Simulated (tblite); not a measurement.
Species: C₅H₁₂B₂BrN.
Numbering: `[CH3:1][C:2]#[N+:3][B@-:4]([CH3:5])([Br:6])[B:7]([CH3:8])[CH3:9]` (hydrogens: H10, H11, H12 on C1; H13, H14, H15 on C5; H16, H17, H18 on C8; H19, H20, H21 on C9)
Bond orders are those of one Lewis drawing.

Computed with GFN2-xTB (tblite), gas phase: L-BFGS steps from a force-field or distance-geometry start until the largest atomic force falls under 0.01 eV/Å.

Geometry at step 12:
```
atom  x, y, z in Å
C1      3.5131    0.7151    0.8908
C2      2.2819    0.2349    0.3536
N3      1.3025   -0.2041   -0.0765
B4      0.0069   -0.6424   -0.5901
C5     -0.1675   -2.2631   -0.3721
Br6     0.1885   -0.0788   -2.5858
B7     -1.3115    0.3478   -0.0867
C8     -2.7380   -0.0598   -0.6438
C9     -1.1622    1.7303    0.6809
H10     3.7281    0.1792    1.8145
H11     4.3149    0.5347    0.1752
H12     3.4561    1.7814    1.1055
H13    -1.0537   -2.4806    0.2259
H14    -0.2979   -2.7596   -1.3312
H15     0.6809   -2.7317    0.1303
H16    -2.6720   -0.4314   -1.6665
H17    -3.4573    0.7546   -0.6371
H18    -3.1785   -0.8776   -0.0743
H19    -1.5318    1.6432    1.7027
H20    -1.7680    2.5159    0.2310
H21    -0.1434    2.1089    0.7531
```

Question: What forces act on the atoms?

Answer: 
```tsv
atom	Fx (eV/Å)	Fy (eV/Å)	Fz (eV/Å)
C1	-0.031	-0.032	-0.052
C2	-0.202	-0.121	-0.027
N3	-0.020	0.033	0.176
B4	-0.118	0.116	0.269
C5	-0.041	0.142	-0.083
Br6	0.015	-0.095	0.002
B7	0.248	0.027	-0.251
C8	0.047	0.019	0.019
C9	-0.050	-0.016	-0.017
H10	0.021	-0.024	0.030
H11	0.059	0.012	-0.013
H12	-0.046	0.037	-0.024
H13	0.108	-0.017	-0.059
H14	0.028	-0.069	0.041
H15	-0.030	0.107	-0.088
H16	-0.017	0.030	0.024
H17	-0.061	0.042	0.021
H18	0.051	-0.013	0.090
H19	-0.011	-0.127	0.029
H20	0.000	-0.016	-0.077
H21	0.049	-0.037	-0.010
```

The largest, 0.35 eV/Å, acts on B7; the rms over all components is 0.085 eV/Å. The forces sum to zero within rounding, as they must for an isolated molecule in no field.

Question: Give the force on B7 in Eh/bohr and in nN.

Answer: 0.354 eV/Å ÷ 51.422 = 0.00688 Eh/bohr, and 0.354 eV/Å × 1.602 = 0.57 nN.

Question: How far is this geometry from the end of the optimisation?

Answer: 0.122 eV above it, and 0.413 Å rms away after alignment. The bonds farthest from their final lengths, with half the difference of the two atoms' forces along the bond (positive lengthens):

```
  bond  now (Å)  final (Å)  force along bond (eV/Å)
 B4–B7    1.724      1.698                    -0.24
 B4–C5    1.645      1.626                    -0.04
 B7–C9    1.588      1.583                    +0.02
B4–Br6    2.082      2.076                    +0.11
 B7–C8    1.585      1.581                    +0.04
 N3–B4    1.461      1.458                    +0.01
```

The angle farthest from its final value is C5–B4–B7, 116.5° against 120.7°.

Of the 2 listed bonds off by 0.010 Å or more, this force points towards the final length in 2.

The cost below is that of the whole relaxation. Time: 1.9 s of wall time. Hardware: one thread of an Arm Neoverse N1, shared host with 64 logical CPUs at a one-minute load of 61.
